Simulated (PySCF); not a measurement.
# Ionisation energy of Rn by level of theory

Rn [Rn] (1S) → Rn⁺ [Xe] 4f14 5d10 6s2 6p5 (2P), as a difference of total energies. All numbers are calculated (PySCF 2.14, scalar relativity by spin-free X2C-1e, in ANO-RCC-VTZP (8s7p5d3f2g, 93 functions)). Correlated levels: valence: [Xe] 4f14 5d10 frozen. The calculations carry no spin-orbit coupling.

```csv
method,ionisation energy (eV)
UHF,10.790
MP2 (valence),11.605
SCS-MP2 (valence),11.557
CCSD (valence),11.568
CCSD(T) (valence),11.600
```

Task: How much does correlation contribute at CCSD(T) (valence)?

Result: 11.600 − (10.790) = 0.810 eV, measured against UHF.

A first-order spin-orbit estimate (lowest level to lowest level, LS coupling) adds -1.108 eV.

Errors of the correlated levels include the incompleteness of this basis and the frozen core.

For comparison: 10.748 eV (measured; NIST Atomic Spectra Database, ionization energies).
